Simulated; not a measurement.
Correlation energies from several functionals, in hartree. Species: H 1s1; P [Ne] 3s2 3p3. Calculated with a radial shooting solver on a logarithmic mesh with Libxc functionals: non-relativistic Kohn-Sham, r2SCAN, spin-polarised, spherical densities, point nucleus; meta-GGA in the generalised Kohn-Sham scheme. Every spin shell is full or empty, so the densities are truly spherical. Functionals are evaluated on that one density, not self-consistently.

\begin{tabular}{lrr}
functional & H & P \\ \hline
PW92 & -0.022090 & -1.1132 \\
VWN5 & -0.022049 & -1.1190 \\
Chachiyo & -0.022113 & -1.0907 \\
PBE & -0.0058248 & -0.52617 \\
P86 & -0.0024891 & -0.59659 \\
SCAN & 0 & -0.52287 \\
r2SCAN & 0 & -0.52758 \\
Tao-Mo & 0 & -0.47971 \\
\end{tabular}

Time and hardware: of two timed runs behind this, the shorter took 0.14 s of wall time and the longer 0.35 s, on one thread (processor not recorded).
